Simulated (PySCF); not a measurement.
Identify the unknown among the candidates.

All candidates are CH12Si4.

* UV, first state: lowest singlet excitation: 6.49 eV (191 nm, f = 0.058 summed over 2 states within 0.01 eV) [TDDFT CAM-B3LYP/def2-SVPD]
* 1H NMR: chemical shifts (computed TMS as zero) by class: 3.55 (9 H), 0.45 (3 H) ppm [GIAO B3LYP/pcSseg-1]
* Polarisability: 134.9 au [CAM-B3LYP/def2-SVPD]
* XPS: Si2p3/2 105.7, Si2p3/2 106.2 (×3), C1s 290.2, Si1s 1845.4, Si1s 1846.0 (×3) eV [ΔSCF SCAN, pcX-2 on the ionised atom, pcseg-1 elsewhere, spin-free X2C, 2p3/2 from a spin–orbit splitting computed afterwards within the 2p shell]
* NMR, other nuclei: isotropic shieldings of nuclei other than C and H, by class: 424 (1 Si), 437 (3 Si) ppm [GIAO B3LYP/pcSseg-1]
* 13C NMR: chemical shifts (computed TMS as zero) by class: -7.4 (1 C) ppm [GIAO B3LYP/pcSseg-1]
* Rotational structure: rotational constants A, B, C: 1.417, 1.412, 1.057 GHz [PBE0-D3(BJ)/def2-SVP]

The electronic properties come from PySCF, for the isolated species, density fitting. Levels stand in brackets. Isolated species at its PBE0-D3(BJ)/def2-SVP geometry, gas phase. Each NMR value is the plain mean over a class of atoms that symmetry, rotation or inversion makes alike.

Task: Which candidate is it?
A. `[SiH3]C[SiH2][SiH2][SiH3]`
B. `C[SiH2][SiH2][SiH2][SiH3]`
C. `C[Si]([SiH3])([SiH3])[SiH3]`
D. `C[Si@H]([SiH3])[SiH2][SiH3]`
E. `C[SiH2][SiH]([SiH3])[SiH3]`

Result: C. It is `C[Si]([SiH3])([SiH3])[SiH3]`. The one carbon: carbon bonded to Si and 3 H (-7.4 ppm). Hydrogen classes from least to most shielded: 9 H on 3 like atoms (silicon bonded to Si and 3 H) (3.55 ppm), 3 H on a carbon bonded to Si and 3 H (0.45 ppm). The other shieldings belong to: 424 ppm, silicon bonded to C and 3 Si; 437 ppm, silicon bonded to Si and 3 H. The core levels belong to: Si2p3/2 105.7 eV, silicon bonded to C and 3 Si; Si2p3/2 106.2 eV, silicon bonded to Si and 3 H; C1s 290.2 eV, carbon bonded to Si and 3 H; Si1s 1845.4 eV, silicon bonded to C and 3 Si; Si1s 1846.0 eV, silicon bonded to Si and 3 H. One atom of each topological class was ionised and stands for its class. By its constants the optimised geometry is a nearly oblate symmetric top.

The others, at the same levels:
- `[SiH3]C[SiH2][SiH2][SiH3]` fails: its computed core binding energies are Si2p3/2 106.1, Si2p3/2 106.3, Si2p3/2 106.3, Si2p3/2 106.7, C1s 289.9, Si1s 1845.7, Si1s 1846.0, Si1s 1846.1, Si1s 1846.4 eV, rotational constant A is 2.116 GHz (against 1.417 GHz) and smallest rotational constant is 0.807 GHz (against 1.057 GHz).
- `C[SiH2][SiH2][SiH2][SiH3]` fails: its computed core binding energies are Si2p3/2 106.0, Si2p3/2 106.1, Si2p3/2 106.2, Si2p3/2 106.5, C1s 290.2, Si1s 1845.7, Si1s 1845.8, Si1s 1845.9, Si1s 1846.2 eV, rotational constant A is 2.140 GHz (against 1.417 GHz) and smallest rotational constant is 0.783 GHz (against 1.057 GHz).
- `C[Si@H]([SiH3])[SiH2][SiH3]` fails: its computed core binding energies are Si2p3/2 106.0, Si2p3/2 106.0, Si2p3/2 106.3, Si2p3/2 106.4, C1s 290.2, Si1s 1845.7, Si1s 1845.7, Si1s 1846.0, Si1s 1846.1 eV, rotational constant A is 3.288 GHz (against 1.417 GHz) and smallest rotational constant is 0.691 GHz (against 1.057 GHz).
- `C[SiH2][SiH]([SiH3])[SiH3]` fails: its computed core binding energies are Si2p3/2 105.8, Si2p3/2 106.2, Si2p3/2 106.4 (×2), C1s 290.2, Si1s 1845.4, Si1s 1845.9, Si1s 1846.1 (×2) eV, rotational constant A is 1.870 GHz (against 1.417 GHz) and smallest rotational constant is 0.779 GHz (against 1.057 GHz).

Each candidate is one conformer, not necessarily the lowest. The conformers computed, where there is a choice (atom-mapped SMILES and torsion angles):
- `[SiH3:1][CH2:2][SiH2:3][SiH2:4][SiH3:5]`: Si1–C2–Si3–Si4 -52°, C2–Si3–Si4–Si5 85°
- `[CH3:1][SiH2:2][SiH2:3][SiH2:4][SiH3:5]`: C1–Si2–Si3–Si4 73°, Si2–Si3–Si4–Si5 -58°
- `[CH3:1][Si@H:2]([SiH3:3])[SiH2:4][SiH3:5]`: C1–Si2–Si4–Si5 -59°
- `[CH3:1][SiH2:2][SiH:3]([SiH3:4])[SiH3:5]`: C1–Si2–Si3–Si4 -59°

Run times: 12 timed runs behind this (inputs of 17 atoms) took 23 s to 8.7 min of wall time each (median 3.1 min), on one thread of Arm Neoverse V1 or Intel Xeon at 2.5 GHz. Of these: B3LYP/pcSseg-1 NMR shielding, 23 s; TDDFT CAM-B3LYP/def2-SVPD, 67 s; PBE0-D3(BJ)/def2-SVP geometry optimisation (5 runs), 87 s to 8.7 min each. The times give a sense of scale, and aren't a controlled comparison. The hosts were shared with other jobs.
